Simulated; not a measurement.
`Cc1cccc([N+](=O)[O-])c1` → 7 C• + 7 H• + N• + 2 O•  (atomization)

Calculated with an electronic-structure code (gas phase, PBE0-D4/def2-TZVP geometries, no zero-point term in ΔE). CCSD(T)/CBS is the MP2 limit (def2-TZVPP, def2-QZVPP) plus CCSD(T) − MP2 in def2-TZVPP, frozen cores. This one scheme is used for every species, atoms too. DFT in def2-TZVPP. No spin–orbit coupling; open shells (•) take unrestricted orbitals. Spin–orbit coupling would lower the free atoms: a little for C, O. One conformer a species, not always the lowest.

| level | ΔE (kcal/mol) |
| --- | --- |
| revPBE-D4 | 1891.3 |
| PBE0-D4 | 1886.0 |
| r2SCANh-D4 | 1852.8 |
| r2SCAN0-D4 | 1824.0 |
| ωB97X-V | 1856.1 |
| r2SCAN | 1869.7 |
| HF/def2-TZVPP | 1264.2 |
| MP2/def2-TZVPP | 1860.7 |

Q: What does CCSD(T)/CBS give? (Estimate.)

A: The calculation gave: +1844.6 kcal/mol. The listed levels differ from it by 46.7, 41.4, 8.2, -20.6, 11.5, 25.1, -580.4, 16.1 kcal/mol.

Largest T1 diagnostic among the species: 0.015.

The D4 term adds +17.8 kcal/mol with B3LYP and +9.5 kcal/mol with PBE0; it sums over pairs of atoms, weighted by their polarisabilities, and B3LYP, whose exchange is more repulsive, gets the larger term. From r2SCAN to r2SCAN0 (25 % exact exchange), in def2-TZVPP and without D4, ΔE moves by −49.2 kcal/mol: exact exchange takes away binding that semilocal exchange gives to molecules. Leaving LDA and LC-ωPBE aside and taking each functional with its dispersion term where it has one, the values spread over 179.0 kcal/mol, from BHLYP-D4 to PBE-D4. LDA lies +263.2 kcal/mol from PBE without D4, its usual overbinding.

B3LYP here is the variant with VWN-RPA as its local correlation; programs differ in this.

For atomizations the MP2-based limit and the directly extrapolated one differ by several kJ/mol either way, and by 10 to 25 for some Ge, Se and Sn compounds, so smaller differences from it don't rank the levels.

Wall-clock times of runs on species here (17 atoms): LC-wPBE/def2-TZVPP single point, 2.5 s; BHLYP-D4/def2-TZVPP single point, 3.4 s; PBE-D4/def2-TZVPP single point, 4 s; r2SCANh-D4/def2-TZVPP single point, 4.9 s; MP2/def2-QZVPP single point, 9 s; CCSD(T)/def2-TZVPP single point, 35 s. They ran on one NVIDIA H100 GPU, with 2 threads of AMD EPYC 7R13. The hosts and some GPUs were shared, and the program was a development build.
